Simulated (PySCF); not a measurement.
C4H16Ga2N2, singlet, GFN2-xTB optimised geometry.

```
24

Ga    -1.59     0.32     0.00
Ga     0.47    -0.16    -1.97
N      0.44     0.32     0.00
C      1.00    -0.73     0.84
C      1.05     1.62     0.31
H      2.08    -0.83     0.69
H      0.81    -0.53     1.91
H      0.52    -1.68     0.58
H      0.86     1.90     1.35
H      2.13     1.60     0.14
H      0.60     2.38    -0.34
H     -2.13     1.78     0.00
H     -2.13    -0.75     0.98
N     -1.54    -0.41    -1.89
C     -2.28     0.39    -2.87
C     -1.93    -1.82    -1.96
H     -2.09     0.04    -3.89
H     -3.36     0.35    -2.67
H     -1.96     1.43    -2.78
H     -3.00    -1.94    -1.73
H     -1.73    -2.24    -2.95
H     -1.36    -2.38    -1.21
H      0.83     1.08    -2.83
H      1.18    -1.53    -2.18
```

Density from B3LYP/def2-SVP (PySCF) at that geometry.

Minimum of the electron density along straight lines between bonded atoms, close to the bond critical point (lines longer than 1.1 times the sum of covalent radii, or with two minima, are not listed):

| bond | length / Å | ρ at the minimum / e bohr⁻³ | ∇²ρ there / e bohr⁻⁵ | position (fraction from the first atom) |
|---|---|---|---|---|
| Ga1–N3 | 2.031 | 0.087 | 0.30 | 0.46 |
| Ga2–N3 | 2.031 | 0.087 | 0.30 | 0.46 |
| N3–C4 | 1.462 | 0.265 | -0.72 | 0.60 |
| N3–C5 | 1.463 | 0.264 | -0.72 | 0.61 |
| C4–H6 | 1.099 | 0.276 | -1.01 | 0.63 |
| C4–H7 | 1.099 | 0.276 | -1.01 | 0.63 |
| C4–H8 | 1.096 | 0.278 | -1.04 | 0.63 |
| C5–H9 | 1.098 | 0.276 | -1.01 | 0.63 |
| C5–H10 | 1.098 | 0.276 | -1.01 | 0.63 |
| C5–H11 | 1.095 | 0.279 | -1.05 | 0.64 |
| Ga1–H12 | 1.553 | 0.117 | 0.17 | 0.59 |
| Ga1–H13 | 1.554 | 0.116 | 0.17 | 0.59 |
| Ga1–N14 | 2.031 | 0.087 | 0.30 | 0.46 |
| Ga2–N14 | 2.031 | 0.087 | 0.30 | 0.46 |
| N14–C15 | 1.463 | 0.264 | -0.72 | 0.61 |
| N14–C16 | 1.462 | 0.265 | -0.72 | 0.60 |
| C15–H17 | 1.098 | 0.276 | -1.01 | 0.63 |
| C15–H18 | 1.098 | 0.276 | -1.01 | 0.63 |
| C15–H19 | 1.095 | 0.279 | -1.05 | 0.64 |
| C16–H20 | 1.099 | 0.276 | -1.01 | 0.63 |
| C16–H21 | 1.099 | 0.276 | -1.01 | 0.63 |
| C16–H22 | 1.096 | 0.278 | -1.04 | 0.63 |
| Ga2–H23 | 1.553 | 0.117 | 0.17 | 0.59 |
| Ga2–H24 | 1.554 | 0.116 | 0.17 | 0.59 |
